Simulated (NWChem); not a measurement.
System: CH7BO; SMILES of its parts BC.O

```xyz
10

B      0.7176     0.1568     0.0251
H      1.3983    -0.0621    -0.9468
H      1.2765    -0.0221     1.0862
C     -0.3093     1.3740    -0.0523
H     -1.0166     1.4233     0.7903
H     -0.8935     1.3965    -0.9817
H      0.2624     2.3128    -0.0173
O     -0.3247    -1.2872    -0.0369
H     -0.8770    -1.2636     0.7642
H      0.2743    -2.0462     0.0703
```
Atoms are numbered in this order, from 1.

Program: NWChem. The geometry was optimised at B3LYP/6-31G* (spherical d). GIAO values for the isolated, static molecule; σ is the absolute isotropic shielding, δ = σ(reference) − σ with the isolated reference molecule computed at the same levels (11B: boron trifluoride, 13C: tetramethylsilane, 1H: tetramethylsilane, 17O: water).

```csv
level,δ B1 (ppm),δ H2 (ppm),δ C4 (ppm),δ H5 (rotor mean) (ppm),δ O8 (ppm),δ H9 (ppm),δ H10 (ppm)
PBE0/pcSseg-1,2.7,4.10,4.7,0.27,37.1,2.23,2.94
BHandHLYP/pcSseg-1,4.5,3.90,4.8,0.26,35.5,2.55,3.18
PBE/pcSseg-1,3.2,4.23,5.2,0.30,44.1,1.95,2.82
```
